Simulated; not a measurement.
All-electron atom: Cm in [Rn] 5f(up 4.5, down 2.5) 6d(up 0.5, down 0.5) 7s2 (fractional occupations, a model configuration).

Method: scalar-relativistic Kohn-Sham, BLYP, spin-polarised, spherical densities, finite nucleus; Fermi nuclear charge, rms radius 5.8153 fm; computed with a radial shooting solver on a logarithmic mesh with Libxc functionals.

Energy parts (Ry):
part                        energy
total                  -62401.1550
kinetic                 74671.0886
electron-nucleus      -159110.5298
Hartree                 23060.1843
exchange-correlation    -1021.8982

Orbitals (lengths in bohr, moments of r in powers of bohr; <r^-3> diverges for s and p1/2; r(90%) holds 90 % of the orbital's charge):
| orbital | occ. | eigenvalue (Ry) | <r^-3> | r(90%) |
|---|---|---|---|---|
| 1s up | 1 | -9460.197 | - | 0.0238 |
| 1s down | 1 | -9460.197 | - | 0.0238 |
| 2s up | 1 | -1798.645 | - | 0.0841 |
| 2s down | 1 | -1798.645 | - | 0.0841 |
| 2p up | 3 | -1472.047 | 57060 | 0.0830 |
| 2p down | 3 | -1472.047 | 57060 | 0.0830 |
| 3s up | 1 | -460.5731 | - | 0.204 |
| 3s down | 1 | -460.5556 | - | 0.204 |
| 3p up | 3 | -370.7942 | 14070 | 0.215 |
| 3p down | 3 | -370.7757 | 14070 | 0.215 |
| 3d up | 5 | -297.7142 | 1502 | 0.203 |
| 3d down | 5 | -297.6998 | 1502 | 0.203 |
| 4s up | 1 | -120.4392 | - | 0.427 |
| 4s down | 1 | -120.4278 | - | 0.427 |
| 4p up | 3 | -91.14963 | 3785 | 0.467 |
| 4p down | 3 | -91.14012 | 3785 | 0.467 |
| 4d up | 5 | -63.36286 | 371.4 | 0.495 |
| 4d down | 5 | -63.35230 | 371.4 | 0.495 |
| 4f up | 7 | -34.56062 | 84.55 | 0.505 |
| 4f down | 7 | -34.54378 | 84.54 | 0.505 |
| 5s up | 1 | -27.46137 | - | 0.864 |
| 5s down | 1 | -27.40572 | - | 0.864 |
| 5p up | 3 | -18.20657 | 941.1 | 0.984 |
| 5p down | 3 | -18.13463 | 943.9 | 0.983 |
| 5d up | 5 | -8.91701 | 76.68 | 1.17 |
| 5d down | 5 | -8.83145 | 76.94 | 1.17 |
| 5f up | 4.5 | -0.52086 | 8.564 | 1.97 |
| 5f down | 2.5 | -0.43873 | 8.454 | 2.01 |
| 6s up | 1 | -4.12900 | - | 1.91 |
| 6s down | 1 | -4.05131 | - | 1.91 |
| 6p up | 3 | -1.91866 | 149.2 | 2.43 |
| 6p down | 3 | -1.86335 | 146.2 | 2.45 |
| 6d up | 0.5 | -0.14578 | 4.112 | 5.15 |
| 6d down | 0.5 | -0.13043 | 3.784 | 5.36 |
| 7s up | 1 | -0.32680 | - | 5.63 |
| 7s down | 1 | -0.32000 | - | 5.69 |

The highest occupied level is 6d down at -1.775 eV. Summed over all electrons, <r^2> = 98.37 bohr^2, which gives a Langevin (diamagnetic) susceptibility term of -77.9 x 10^-6 cm^3/mol. Spin moment in Bohr magnetons: 2. The density falls to 0.001 e/bohr^3 at r = 5.21 bohr.

The calculation behind this needed 0.41 s of wall time on one thread (processor not recorded).
